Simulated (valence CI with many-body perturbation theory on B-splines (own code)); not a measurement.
# Level structure of Sg CII

Level of theory: valence CI with perturbative core correlation (CI+MBPT): three valence electrons over a frozen Dirac-Fock core [He], radial functions for each j: 11 s, 11 p, 10 d, 8 f, 5 g, 2 h, with the one-electron correlation potential Σ1, the two-electron term Σ2, the three-electron term Σ3, Breit, model QED; selected CI, second order for the rest, scaled by the run's own slope (own B-spline code, finite nucleus).

No measured spectrum was set against this ion. As an estimate, large intervals hold to a few tenths of a per cent, small ones and those within an open d or f shell to about a per cent.

Levels 181 to 195 of 195, with energies above the lowest level, (2s^2 2p1/2) J=1/2. "Leading %" is the weight of the configuration and term that name the level; weights of strongly mixed levels are sums over their largest components and can fall short, so below about 35 % the name and the second component can differ from the true leading terms, or belong to a minority configuration. In the jj column 3d3/2^4 stands for four electrons in 3d with j = 3/2. Lifetimes count E1, E2, E3, M1 and M2 decay at the calculated energies, and are blank where another channel may lead or the interval is too uncertain; long ones can be off by a factor of two.

```tsv
No.	Configuration	Term	J	E (eV)	Leading %	Leading jj	g	Lifetime
181	2s 2p 5f	2F	7/2	40301	31	2s 2p1/2 5f7/2 (100 %)	1.132	1.21 fs
182	2s 2p 5g	2H°	9/2	40301	43	2s 2p1/2 5g7/2 (100 %)	0.953	2.05 fs
183	2s 2p 5g	4H°	7/2	40301	32	2s 2p1/2 5g7/2 (100 %)	0.899	2.05 fs
184	2s 2p 5g	2F°	5/2	40301	44	2s 2p1/2 5g7/2 (100 %)	0.780	2.05 fs
185	2s 2p 5f	2D	5/2	40301	42	2s 2p1/2 5f7/2 (100 %)	1.107	1.21 fs
186	2s 2p 5g	2H°	11/2	40333	44	2s 2p1/2 5g9/2 (100 %)	1.122	2.11 fs
187	2s 2p 5g	4F°	9/2	40333	32	2s 2p1/2 5g9/2 (100 %)	1.105	2.11 fs
188	2s 2p 5g	2F°	7/2	40333	42	2s 2p1/2 5g9/2 (100 %)	1.074	2.11 fs
189	2p2 5p	2P°	3/2	40619	37	2p1/2^2 5p3/2 (98 %)	1.322	1.75 fs
190	2p2 5d	2D	3/2	40630	44	2p1/2^2 5d3/2 (98 %)	0.787	1.51 fs
191	2p2 5d	2D	5/2	40753	38	2p1/2^2 5d5/2 (98 %)	1.189	610 as
192	2p2 5f	2F°	5/2	40756	43	2p1/2^2 5f5/2 (98 %)	0.845	1.18 fs
193	2p2 5f	2F°	7/2	40812	39	2p1/2^2 5f7/2 (98 %)	1.132	1.22 fs
194	2p2 5g	2G	7/2	40812	42	2p1/2^2 5g7/2 (98 %)	0.877	2.05 fs
195	2p2 5g	2G	9/2	40844	39	2p1/2^2 5g9/2 (98 %)	1.100	2.11 fs
```

Run time: the calculation behind this took 1.8 min on one thread of Intel Xeon Platinum 8259CL (Skylake/Cascade Lake). The host was shared with other jobs.
